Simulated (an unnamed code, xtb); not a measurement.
One start relaxed at several levels (xtb for GFN2-xTB, else the unnamed code in def2-TZVP; correlated levels with the program's default frozen cores; the unnamed code runs restricted): [BFH]+ (intended: bonds B1–F2, B1–H3), every atom displaced at random, sigma 0.30 A.

```xyz
3

B      0.0600     0.0135    -0.0501
F     -0.1519     0.9494    -0.7579
H      0.0919    -0.9628     0.8080
```
Charge +1, spin multiplicity 1.

Bonds are judged by distance (1.2 times the sum of covalent radii, 1.32 for bridging hydrogen, 1.5 where pieces are held stiffly; atoms across a flat four-ring of two O, N, S or halogen bridges, and doubly bridged s-block atoms, are not joined).

| level | first stationary point | lowering from it (kcal/mol) | final structure | point group | B–F bonds (Å) | B–H bonds (Å) | lowest mode (cm⁻¹) | rough cost (core-s, shared machine) |
|---|---|---|---|---|---|---|---|---|
| GFN2-xTB | minimum | 0.0 | same bonds | C∞v | 1.198 | 1.173 | 612 | - |
| HF | minimum | 0.0 | same bonds | C∞v | 1.201 | 1.169 | 793 | 4 |
| MP2 | minimum | 0.0 | same bonds | C∞v | 1.218 | 1.176 | 750 | 9 |
| CCSD(T) | minimum | 0.0 | same bonds | C∞v | 1.218 | 1.179 | 741 | 60 |
